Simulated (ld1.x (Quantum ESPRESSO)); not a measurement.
**Scattering properties, TM potential for Al (Z = 13)**

* Element: aluminium
* Generator: ld1.x (Quantum ESPRESSO) 7.5
* Type: norm-conserving Troullier–Martins (Kleinman–Bylander form)
* Functional: LDA (PZ)
* Relativity: scalar-relativistic
* Frozen core: [Ne]
* Valence charge: 3
* Reference configuration: 3s2 3p1
* Partial waves: 3p (bound): rc 2.55 bohr; 3s (bound): rc 1.65 bohr
* Local potential: the s channel
* Core correction: a·sin(br)/r model core, default radius (core density twice the valence density)

The phase is arctan(r·u′/u) with u = r·R(r), unwrapped; energies in Ry, scanned from -3 to 5 Ry. A pole is an energy at which the radial function vanishes at the test radius. The pseudo phase is shifted by a multiple of π to meet the all-electron one at the reference energy, and phase errors are pseudo minus all-electron; the curves can meet again beyond the range given. Levels narrower than the energy grid can be missing from the lists of poles.

```json
{"channel": "s", "radius (bohr)": "2.76", "reference energy (Ry)": "-0.58", "poles, all-electron": "0.44", "poles, pseudo": "0.42", "unbroken range about the reference energy with phases within 0.05 rad": "below 2.0", "phase error 1 Ry above the reference energy (rad)": "-0.004"}
{"channel": "p", "radius (bohr)": "2.76", "reference energy (Ry)": "-0.20", "poles, all-electron": "1.19", "poles, pseudo": "1.12", "unbroken range about the reference energy with phases within 0.05 rad": "below 1.9", "phase error 1 Ry above the reference energy (rad)": "-0.010"}
```

Phases in the s channel:

```csv
E (Ry),all-electron,pseudo
-3.00,1.319,1.319
-2.76,1.303,1.302
-2.52,1.282,1.282
-2.28,1.256,1.256
-2.04,1.222,1.221
-1.80,1.174,1.173
-1.56,1.102,1.100
-1.32,0.980,0.979
-1.08,0.739,0.737
-0.84,0.178,0.177
-0.60,-0.677,-0.677
-0.36,-1.155,-1.155
-0.12,-1.365,-1.367
0.12,-1.478,-1.481
0.36,-1.551,-1.554
0.60,-1.605,-1.609
0.84,-1.649,-1.655
1.08,-1.689,-1.698
1.32,-1.728,-1.742
1.56,-1.770,-1.791
1.80,-1.819,-1.853
2.04,-1.881,-1.938
2.28,-1.966,-2.071
2.52,-2.095,-2.315
2.76,-2.315,-2.818
3.00,-2.726,-3.568
3.24,-3.357,-4.063
3.48,-3.881,-4.301
3.72,-4.170,-4.430
3.96,-4.329,-4.510
4.20,-4.426,-4.565
4.44,-4.492,-4.606
4.68,-4.539,-4.639
4.92,-4.575,-4.666
```

Cost: the run behind this took 1.8 s (wall time) on one thread (processor not recorded).
